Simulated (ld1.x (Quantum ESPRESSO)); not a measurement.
## Building the PAW potential for As (PBE, scalar-relativistic).

ld1.x (Quantum ESPRESSO) 7.5 input, shortened:

```
&input
   title='As', zed=33., rel=1, dft='PBE', iswitch=3,
   config='[Ar] 3d10 4s2 4p3'
 /
 &inputp
   pseudotype=3, lpaw=.true., tm=.true., lloc=-2, rcloc=1.85,
   nlcc=.true., new_core_ps=.true., rcore=0.50,
   which_augfun='PSQ', rmatch_augfun=0.50
 /
6
4S  1  0   2.00   0.00  1.30  1.40  0.0
4S  1  0   0.00   3.30  1.30  1.40  0.0
4P  2  1   3.00   0.00  1.70  2.15  0.0
4P  2  1   0.00   0.05  1.70  2.15  0.0
3D  3  2  10.00   0.00  0.65  0.75  0.0
3D  3  2   0.00  -2.45  0.65  0.75  0.0
 &test
   configts(1)='3d10 4s2 4p3'
 /
```

All-electron outer shells of the reference configuration (PBE, scalar-relativistic, ld1.x):

```
shell  level (eV)  outermost node (bohr)  outermost maximum (bohr)
   3s     -190.31                   0.25                      0.52
   3p     -133.68                   0.22                      0.52
   3d      -40.65                      –                      0.47
   4s      -14.49                   0.73                      1.61
   4p       -5.19                   0.78                      2.00
```

Does the generator finish with these settings?

No. ld1.x (Quantum ESPRESSO) 7.5 stopped with "new_paw_hamiltonian: negative rho": the spherical valence density built from the smooth waves and the augmentation charge turned negative at some radius.

The calculation behind this lasted 0.14 s of wall time on one thread (processor not recorded).
